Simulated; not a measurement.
A structure relaxed at PBE0-D4/def2-SVP, charge 0, singlet:

```xyz
9

Ni    0.024   -0.058   -0.099
C    -0.212   -0.473    1.678
N    -0.346   -0.824    2.778
C    -0.286    1.685    0.404
N    -0.470    2.810    0.634
C     0.214    0.602   -1.793
O     0.321    1.064   -2.814
C     0.297   -1.847   -0.347
O     0.457   -2.958   -0.441
```

(1) Give its formula, name or SMILES and point group.

(2) Summarise the bond lengths by kind (pairs closer than 1.2 times the sum of covalent radii, bridged metal pairs left out).

Answers

(1) cis-Ni(CN)2(CO)2 (NiC₄N₂O₂). Point group C2v (tolerance 0.1 Å).

(2) 4 × C–Ni 1.83 to 1.84 Å; 2 × C–N 1.16 Å; 2 × C–O 1.13 Å. The metal has 4 neighbours: C 1.84 Å, C 1.84 Å, C 1.83 Å, C 1.83 Å.

The PBE0-D4/def2-SVP relaxation behind this (9 atoms in its input) took 27 s (wall time) on 4 threads of Arm Neoverse N1. The host was shared, so the time is rough. The program was a development build.
